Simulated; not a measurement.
Input (HSE06/def2-TZVPD):

Input:
```yaml
crystal:
  periodic: [false, false, false]
  atoms:
    - {symbol: Cu, position_ang: [-0.00000000, -0.00000000, -1.68966090]}
    - {symbol: I, position_ang: [0.00000000, 0.00000000, 0.92453144]}
basis:
  gaussian:
    orbitals: def2-TZVPD
hamiltonian:
  xc: {name: HSE06}
total_charge: -1
magnetization: {spin_polarized: true, initial_magnetization: 1}
output: {forces: true}
```

Output:

```
WARN dft: RAYON_NUM_THREADS=1 ignored (pool sized by the plan → 1); use --threads N
Functional definition: HSE06
integrals: 0.06 GiB planned
1009 factors; integrals over basis functions are off by at most 4.4e-4 eV
integrals: 0.13 GiB planned
46 factors; integrals over basis functions are off by at most 2.0e-4 eV
mean field: 0.77 GiB planned
mean field evaluation 1: about -52403.3402 eV, gradient 3.3e2 eV
mean field evaluation 2: about -51682.0873 eV, gradient 5.9e2 eV
mean field evaluation 4: about -52531.3451 eV, gradient 1.8e2 eV
mean field evaluation 8: about -52738.1022 eV, gradient 2.4e0 eV
mean field evaluation 16: about -52738.1816 eV, gradient 5.3e-3 eV
mean field evaluation 32: about -52735.4600 eV, gradient 2.5e-1 eV
mean field -52738.18160528 eV, -1938.0924267707 hartree, gradient 7.2e-5 eV, S^2 0.753673; 2 other end points of the search recorded, 0 dependent functions left out
the calculation of the forces begins
reference -52738.18164746 eV, -1938.0924283208 hartree; 28, 27 occupied and 79, 80 virtual orbitals, 1009 factors
Total energy: -52738.18164746 eV, -1938.0924283208 hartree
Atom 0 at    -0.000000    -0.000000    -1.689661 Å, force    -0.000000     0.000000     0.234663 eV/Å
Atom 1 at     0.000000     0.000000     0.924531 Å, force     0.000000    -0.000000    -0.234663 eV/Å
Dipole moment:    -0.000000    -0.000000     0.479212 e Å
```
